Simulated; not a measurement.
A structure relaxed at PBE-D4/def2-SVP, charge 0, singlet:

```xyz
7

Cd    0.1187    0.5755    0.1227
C    -0.2982   -1.4374   -0.3052
H     0.5179   -1.8774   -0.9110
H    -1.2463   -1.5165   -0.8719
H    -0.3953   -2.0137    0.6355
C     0.5331    2.5713    0.5463
N     0.7701    3.6983    0.7835
```

(1) Give its formula, name or SMILES and point group.

(2) Summarise the bond lengths by kind (pairs closer than 1.2 times the sum of covalent radii, bridged metal pairs left out).

## Answers

(1) CdMe(CN) (C₂H₃CdN). Point group C3v (tolerance 0.1 Å).

(2) 2 × C–Cd 2.08 to 2.10 Å; 1 × C–N 1.18 Å; 3 × C–H 1.11 Å. The metal has 2 neighbours: C 2.10 Å, C 2.08 Å.

In the def2 sets Cd takes a core potential; there is no spin–orbit coupling.

The PBE-D4/def2-SVP relaxation behind this (7 atoms in its input) took 3.6 s on 4 threads of Arm Neoverse V2. The host was shared with other jobs. The program was a development build.
